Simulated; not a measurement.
**Abstraction of Br: CHBr3 + BCl2 → CHBr2 + BBrCl2**

Species: CHBr3 (bromoform) `BrC(Br)Br`, singlet; BCl2 `Cl[B]Cl`, doublet; CHBr2 `Br[CH]Br`, doublet; BBrCl2 (bromodichloroborane) `ClB(Cl)Br`, singlet. A radical takes Br: the energy is the difference in strength between the C–Br bond broken and the B–Br bond made.

Shapes, held fixed at every level: PBE0-D4/def2-TZVP. Programs: an electronic-structure code. The zero-point and thermal change to 298 K, harmonic and unscaled (PBE0-D4/def2-TZVP), is -2.4 kJ/mol.

```json
{"level": "MP2/def2-SVP", "kind": "perturbation theory", "ΔH(298 K) (kJ/mol)": "-176.7", "less CCSD(T)/def2-TZVPP": "-7.9", "core time (sum over the molecules)": "–"}
{"level": "HF/def2-TZVPP", "kind": "Hartree–Fock", "ΔH(298 K) (kJ/mol)": "-184.2", "less CCSD(T)/def2-TZVPP": "-15.4", "core time (sum over the molecules)": "–"}
{"level": "r2SCAN-D4/def2-TZVPP", "kind": "meta-GGA", "ΔH(298 K) (kJ/mol)": "-173.7", "less CCSD(T)/def2-TZVPP": "-4.9", "core time (sum over the molecules)": "56 s"}
{"level": "BHLYP-D4/def2-TZVPP", "kind": "global hybrid", "ΔH(298 K) (kJ/mol)": "-179.1", "less CCSD(T)/def2-TZVPP": "-10.3", "core time (sum over the molecules)": "39 s"}
{"level": "r2SCAN0-D4/def2-TZVPP", "kind": "global hybrid", "ΔH(298 K) (kJ/mol)": "-178.4", "less CCSD(T)/def2-TZVPP": "-9.6", "core time (sum over the molecules)": "68 s"}
{"level": "wB97X-V/def2-TZVPP", "kind": "range-separated hybrid", "ΔH(298 K) (kJ/mol)": "-175.4", "less CCSD(T)/def2-TZVPP": "-6.6", "core time (sum over the molecules)": "84 s"}
{"level": "CCSD(T)/def2-SVP", "kind": "coupled cluster or CI", "ΔH(298 K) (kJ/mol)": "-184.3", "less CCSD(T)/def2-TZVPP": "-15.5", "core time (sum over the molecules)": "65 s"}
{"level": "CCSD(T)/def2-TZVPP", "kind": "coupled cluster or CI", "ΔH(298 K) (kJ/mol)": "-168.8", "less CCSD(T)/def2-TZVPP": "0.0", "core time (sum over the molecules)": "13 min"}
```

The highest level, CCSD(T)/def2-TZVPP, gives ΔH(298 K) = -168.8 kJ/mol; the levels span -184.3 to -168.8. The column of differences is taken from that level and isn't an error. No measured value is set beside it here. Open shells run unrestricted. Relativity is left out for Br. Outer-core shells of Br are correlated in most correlated rows, in sets that cover them unevenly. CCSD(T)/def2-TZVPP lies outside the range of all other levels here, so it shouldn't be taken on trust. Core time is wall time times threads, on shared x86 and Arm servers, and rough.

Run times: 28 timed runs behind this (inputs of 3 to 5 atoms) needed 0.8 s to 2.4 min of wall time each (median 7.5 s), on 2 to 4 threads of AMD EPYC 7R13 or Arm Neoverse V1 (where recorded), plus one NVIDIA H100 GPU for one of the runs. Of these: BHLYP-D4/def2-TZVPP single point (4 runs), 1.9 to 7 s each on 2 to 4 threads; r2SCAN-D4/def2-TZVPP single point (4 runs), 3.6 to 10 s each on 2 to 4 threads; wB97X-V/def2-TZVPP single point (4 runs), 4.2 to 15 s each on 2 to 4 threads; PBE0-D4/def2-TZVP vibrational analysis (4 runs), 9 s to 1.9 min each on 2 to 4 threads. Each time covers all that its run computed. Some hosts and some GPUs were shared, so the times are rough. The program was a development build.
